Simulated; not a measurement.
This geometry of C4H11AlClF (18 atoms, charge 0, multiplicity 1) is a first-order saddle point.

These are results of an electronic-structure code, RKS PBE-D4/6-31G*, not measurements.

```xyz
18
Properties=species:S:1:pos:R:3
Al 0.016 0.154 -0.209
F -0.151 0.466 1.582
C 1.800 0.642 -0.882
H 1.954 0.122 -1.848
H 1.785 1.721 -1.139
C 2.974 0.345 0.071
H 3.947 0.635 -0.368
H 2.872 0.892 1.025
H 3.032 -0.729 0.317
C -1.720 0.167 -1.134
H -2.481 -0.294 -0.476
H -2.047 1.217 -1.274
C -1.689 -0.559 -2.495
H -2.670 -0.533 -3.003
H -0.956 -0.105 -3.187
H -1.413 -1.623 -2.381
Cl 0.219 -2.066 0.872
H 0.007 -0.826 1.657
```

Q: Which two structures does it join? (They come from a converged band through this point; their orientation in space is the band's.)

A: Bonds broken: Cl17–H18. Bonds formed: F2–H18.

Image 0:

```xyz
18
Properties=species:S:1:pos:R:3
Al -0.009 0.229 -0.162
F -0.129 0.516 1.562
C 1.779 0.541 -0.926
H 1.911 -0.160 -1.774
H 1.786 1.549 -1.386
C 2.953 0.405 0.064
H 3.929 0.584 -0.424
H 2.866 1.124 0.898
H 2.991 -0.604 0.509
C -1.744 0.120 -1.087
H -2.427 -0.513 -0.488
H -2.204 1.130 -1.078
C -1.656 -0.406 -2.534
H -2.645 -0.432 -3.028
H -0.998 0.222 -3.160
H -1.251 -1.434 -2.569
Cl 0.256 -2.184 0.983
H 0.074 -1.061 1.725
```

Image 8:

```xyz
18
Properties=species:S:1:pos:R:3
Al 0.076 -0.102 -0.299
F -0.141 0.437 1.636
C 1.816 0.624 -0.870
H 2.037 0.204 -1.873
H 1.708 1.715 -1.036
C 2.996 0.346 0.082
H 3.950 0.742 -0.313
H 2.838 0.810 1.072
H 3.131 -0.737 0.249
C -1.695 0.103 -1.134
H -2.461 -0.353 -0.478
H -1.954 1.178 -1.201
C -1.762 -0.540 -2.538
H -2.759 -0.423 -3.001
H -1.030 -0.089 -3.233
H -1.550 -1.625 -2.498
Cl 0.294 -2.116 0.724
H -0.013 -0.546 1.839
```

Q: How far does it lie above each of them?

A: 0.015 eV above the first and 0.087 eV above the second. This is the barrier of this one path; another mechanism may lie lower. The orbitals stay closed-shell, which can raise the energy where a bond breaks towards radicals; this wasn't checked here.

The run took 8.8 min on 4 threads of Arm Neoverse V1, on a shared host, peak memory 0.22 GiB.
